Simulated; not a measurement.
Computed with an electronic-structure code on PBE0-D4/def2-TZVP structures; ΔE is electronic, products minus reactants. CBS: MP2 limit from def2 TZ/QZ plus the TZ coupled-cluster correction, frozen cores. This one scheme is used for every species. DFT in def2-TZVPP. One conformer a species, not always the lowest.

Reaction (cleavage of the Si–B bond): `CB[SiH2]S` + NH₃ → `N[SiH2]S` + `BC`

| level | ΔE (kcal/mol) |
| --- | --- |
| r2SCAN0 | -16.0 |
| CCSD/def2-SVP | -14.3 |

What does CCSD(T)/CBS give? (Best estimate.)

Computed: -15.7 kcal/mol. The listed levels differ from it by -0.3, 1.4 kcal/mol.

Largest T1 diagnostic among the species: 0.011.

In def2-TZVPP, CCSD(T) changes the Hartree–Fock value by +5.1 kcal/mol (the triples alone add +0.6 kcal/mol) and MP2 changes it by +3.3 kcal/mol. Leaving LDA and LC-ωPBE aside and taking each functional with its dispersion term where it has one, the values, not all of them listed here, spread over 5.5 kcal/mol, from BHLYP-D4 to PBE-D4. From r2SCAN to r2SCAN0 (25 % exact exchange), in def2-TZVPP and without D4, ΔE moves by −0.8 kcal/mol.

CCSD(T)/CBS has its own doubt, a few kJ/mol and more with outer-core shells, so smaller differences from it don't rank the levels.

Wall-clock times of runs on species here (4 to 11 atoms): CCSD(T)/def2-SVP single point (4 runs), 0.51 to 3.4 s each; PBE0-D4/def2-TZVP vibrational analysis (4 runs), 7.5 s to 2.7 min each. They ran on 2 threads of various AMD EPYC and Arm Neoverse processors (where recorded). Some hosts were shared, so the times are rough. The program was a development build.
